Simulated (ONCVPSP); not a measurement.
**Logarithmic derivatives: Mo, ONCV**

molybdenum, optimised norm-conserving Vanderbilt (ONCV), made with ONCVPSP 4.0.1 (PW91, scalar-relativistic). Core [Ar] 3d10 4s2, reference 4p6 4d5 5s1. Waves: 5s: rc 2.35 bohr, ncon 3, nbas 7, qcut 3.5 1/bohr, 1 projector; 4p: rc 1.65 bohr, ncon 4, nbas 7, qcut 8.7 1/bohr, 2 projectors, debl 1 Ha; 4d: rc 1.75 bohr, ncon 4, nbas 7, qcut 5.3 1/bohr, 2 projectors, debl 1.2 Ha. Local part: polynomial inside 1.25 bohr (lpopt 5, dvloc0 3 Ha). Core correction: Teter function, fcfact 3.25, rcfact 1.7.

In the p channel the program set the typed energies aside and used -1.416, 0.250 Ha.

The phase is arctan(r·R′/R) of the radial function R(r), unwrapped; energies in Ha, scanned from -3 to 5 Ha. A pole is an energy at which the radial function vanishes at the test radius. The pseudo phase is shifted by a multiple of π to meet the all-electron one at the reference energy, and phase errors are pseudo minus all-electron; the curves can meet again beyond the range given. Levels narrower than the energy grid can be missing from the lists of poles.

Q: For each channel, where are the poles, and over which energies does the pseudopotential scatter like the atom?

A:

```json
{"channel": "s", "radius (bohr)": "2.39", "reference energy (Ha)": "-0.15", "poles, all-electron": "-2.33, 1.97", "poles, pseudo": "1.07, 3.59", "unbroken range about the reference energy with phases within 0.05 rad": "-1.7 to 0.4", "phase error 1 Ha above the reference energy (rad)": "-0.100"}
{"channel": "p", "radius (bohr)": "1.68", "reference energy (Ha)": "-1.42", "poles, all-electron": "-0.53", "poles, pseudo": "-0.53", "unbroken range about the reference energy with phases within 0.05 rad": "the whole range", "phase error 1 Ha above the reference energy (rad)": "-0.000"}
{"channel": "d", "radius (bohr)": "1.77", "reference energy (Ha)": "-0.14", "poles, all-electron": "1.16", "poles, pseudo": "1.16", "unbroken range about the reference energy with phases within 0.05 rad": "below 3.4", "phase error 1 Ha above the reference energy (rad)": "+0.000"}
```

Note: ghosts flagged at negative energy: s at -109.5 eV; GHOST(+) flags only above 600 eV. A true bound ghost makes a file unfit for plane-wave use.

Phases in the d channel:

```tsv
E (Ha)	all-electron	pseudo
-2.98	1.237	1.238
-2.76	1.215	1.216
-2.54	1.189	1.190
-2.32	1.158	1.158
-2.10	1.118	1.119
-1.88	1.066	1.067
-1.66	0.997	0.998
-1.44	0.899	0.900
-1.22	0.753	0.754
-1.00	0.524	0.525
-0.78	0.163	0.164
-0.56	-0.311	-0.311
-0.34	-0.738	-0.738
-0.12	-1.027	-1.027
0.10	-1.210	-1.210
0.32	-1.331	-1.331
0.54	-1.417	-1.417
0.76	-1.482	-1.482
0.98	-1.535	-1.535
1.20	-1.580	-1.580
1.42	-1.620	-1.620
1.64	-1.658	-1.658
1.86	-1.696	-1.696
2.08	-1.736	-1.735
2.30	-1.780	-1.778
2.52	-1.831	-1.828
2.74	-1.893	-1.887
2.96	-1.974	-1.963
3.18	-2.086	-2.065
3.40	-2.251	-2.210
3.62	-2.511	-2.428
3.84	-2.908	-2.756
4.06	-3.387	-3.186
4.28	-3.781	-3.597
4.50	-4.037	-3.895
4.72	-4.199	-4.090
4.94	-4.307	-4.219
```

Cost: the ONCVPSP run behind this took 2.8 s of wall time on one thread (processor not recorded).
